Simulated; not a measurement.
Consider the redistribution: `[F][Al]1[NH][SiH2]1` + `[SiH3]C(Br)Br` → `[Br][Al]1[NH][SiH2]1` + `FC([SiH3])Br`.

Program: an electronic-structure code. Geometries: PBE0-D4/def2-TZVP. ΔE: electronic, gas phase. CCSD(T)/CBS adds triple-zeta CCSD(T) − MP2 to the extrapolated MP2 energy (def2 sets, frozen cores). Functionals use def2-TZVPP. For Br outer-core shells are correlated without core-valence functions, which leaves a few kJ/mol of doubt a bond. Scalar relativity is left out up to krypton.

| species | PBE0-D4 energy (Eh) |
| --- | --- |
| `[F][Al]1[NH][SiH2]1` | -688.09733 |
| `[SiH3]C(Br)Br` | -5477.56946 |
| `[Br][Al]1[NH][SiH2]1` | -3162.15966 |
| `FC([SiH3])Br` | -3003.49310 |

Task: Work out ΔE.

Result: ΔE = (-3162.15966) + (-3003.49310) − (-688.09733) − (-5477.56946) = 0.01403 Eh = +0.38 eV. CCSD(T)/CBS gives +0.56 eV.

Largest T1 diagnostic among the species: 0.014.

In def2-TZVPP, CCSD(T) changes the Hartree–Fock value by +0.25 eV (the triples alone add +0.02 eV) and MP2 changes it by +0.38 eV. The D4 term adds +0.06 eV with B3LYP and +0.03 eV with PBE0; it sums over pairs of atoms, weighted by their polarisabilities, and B3LYP, whose exchange is more repulsive, gets the larger term.

B3LYP here is the variant with VWN-RPA as its local correlation; programs differ in this.

Wall times of runs on species here (7 to 8 atoms): PBE0-D4/def2-TZVPP single point (4 runs), 2.3 to 5 s each on 2 to 4 threads; PBE0-D4/def2-TZVP vibrational analysis (2 runs), 67 s to 2.8 min each on 2 threads. They ran on Arm Neoverse V1 or Arm Neoverse V2. The hosts were shared, and the program was a development build.
